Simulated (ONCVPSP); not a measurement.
**Configuration tests for Th (ONCV)**

thorium (Th), optimised norm-conserving Vanderbilt (ONCV), made with ONCVPSP 4.0.1 (PBE, scalar-relativistic). Core [Xe] 4f14 5d10, reference 6s2 6p6 6d2 7s1.5 (charge +0.5). Waves: 6s+7s: rc 2.90 bohr, ncon 3, nbas 8, qcut 4.2 1/bohr, 3 projectors, debl 3.7 Ha; 6p: rc 3.25 bohr, ncon 4, nbas 7, qcut 4 1/bohr, 3 projectors, debl 2.9 Ha; 6d: rc 2.65 bohr, ncon 4, nbas 9, qcut 5.1 1/bohr, local; f scattering state at 0.34 Ha: rc 2.65 bohr, ncon 3, nbas 6, qcut 4.2 1/bohr, 3 projectors, debl 3.9 Ha. Local part: the d channel. Core correction: none.

In the p channel the program set the typed energies aside and used -0.963, 0.050, 2.950 Ha. In the f channel the program set the typed energies aside and used -0.245, 3.655, 7.555 Ha.

Energies are relative to the spin-unpolarised reference configuration 6s2 6p6 6d2 7s1.5; without spin polarisation the order of configurations can differ from experiment.

```json
{"valence configuration": "6s2 6p6 6d2 7s2", "charge": "0", "ΔE all-electron (eV)": "-2.812", "error AE − PS (meV)": "+0.5"}
{"valence configuration": "6s2 6p6 6d2 7s1", "charge": "+1", "ΔE all-electron (eV)": "4.074", "error AE − PS (meV)": "-1.8"}
{"valence configuration": "6s2 6p6 6d2 7s0", "charge": "+2", "ΔE all-electron (eV)": "16.257", "error AE − PS (meV)": "-10"}
{"valence configuration": "6s2 6p6 6d2 7s0 7p2", "charge": "0", "ΔE all-electron (eV)": "3.874", "error AE − PS (meV)": "-2.1"}
```

Levels in the configuration 6s2 6p6 6d2 7s0:

| level | all-electron (eV) | pseudo (eV) |
| --- | --- | --- |
| 6s | -58.797 | -58.880 |
| 6p | -36.161 | -36.175 |
| 6d | -14.895 | -14.881 |

Note: ghosts flagged at negative energy: f at -2324.8 eV; GHOST(+) flagged for f at 201.7 eV, f at 574.7 eV. A true bound ghost makes a file unfit for plane-wave use.

Run time: the ONCVPSP run behind this took 5.4 s of wall time on one thread (processor not recorded).
